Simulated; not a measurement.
HS2, SMILES `[S+]S` (charge 1, multiplicity 3).

Cartesian coordinates (Å):
SMILES: S[S+]
```xyz
3

S      1.4105    -0.2462     0.0000
S     -0.3253     0.6903     0.0000
H     -1.0853    -0.4441     0.0000
```
Charge +1, spin multiplicity 3.

Q: Give the CASSCF energy, the corrected energy and the weight of the reference for frozen-core fic-MRCISD+Q@CASSCF(2e,2o)/cc-pVTZ // B3LYP-D3(BJ)/def2-TZVP run with an electronic-structure code.

A: 
```yaml
CASSCF energy: -795.3412 Ha
corrected_energy: -795.6940 Ha
weight_of_the_reference: 0.879
```
